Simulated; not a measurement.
Vertical ionisation energy (eV) of eight silicon and germanium compounds: PBE beside ωB97X-V, computed with an electronic-structure code for isolated molecules in the bases named; differences from unrounded values. The eight are the first of their class met in an unordered collection, after screening for sound electronic states; none was chosen by its value. Functionals give these values as differences of separate SCF runs (ΔSCF), EOM-CCSD as a root; each molecule has one DFT geometry for both levels.

```tsv
molecule	basis	ωB97X-V
C3H8FNSi, SMILES C=C[Si@H](F)NC	def2-SVPD	9.48
C3H8FNSi, SMILES C/C=N/[C@H](F)[SiH3]	def2-SVPD	10.02
C₄H₇NSi, SMILES C/C(C#N)=C/[SiH3]	def2-SVPD	10.09
CH₈N₂Si₃, SMILES C1=N[SiH2][SiH2]N[SiH2]1	def2-SVPD	8.37
C2H8FNSi2, SMILES N[Si@H]1[SiH2]C[C@@H]1F	def2-SVPD	9.03
C3H8ClFSi, SMILES CCC[Si@H](F)Cl	def2-SVPD	11.03
C4H7ClSi, SMILES C1[C@H]([SiH3])C=C1Cl	def2-SVPD	9.11
C2H7FSi3, SMILES F[SiH2]C#C[SiH2][SiH3]	def2-SVPD	10.11
```

Task: Estimate the PBE values and say how PBE differs from ωB97X-V over the set. (An estimate is asked for; the answer gives what the named calculation found.)

Result: 
| molecule | PBE | difference |
|---|---|---|
| C3H8FNSi, SMILES C=C[Si@H](F)NC | 9.03 | -0.46 |
| C3H8FNSi, SMILES C/C=N/[C@H](F)[SiH3] | 9.50 | -0.52 |
| C₄H₇NSi, SMILES C/C(C#N)=C/[SiH3] | 9.74 | -0.35 |
| CH₈N₂Si₃, SMILES C1=N[SiH2][SiH2]N[SiH2]1 | 7.93 | -0.44 |
| C2H8FNSi2, SMILES N[Si@H]1[SiH2]C[C@@H]1F | 8.41 | -0.62 |
| C3H8ClFSi, SMILES CCC[Si@H](F)Cl | 10.13 | -0.89 |
| C4H7ClSi, SMILES C1[C@H]([SiH3])C=C1Cl | 8.81 | -0.31 |
| C2H7FSi3, SMILES F[SiH2]C#C[SiH2][SiH3] | 9.53 | -0.57 |
PBE lies below ωB97X-V in 8 and above it in 0 of the eight; the mean signed difference is -0.52 and the largest -0.89 eV.
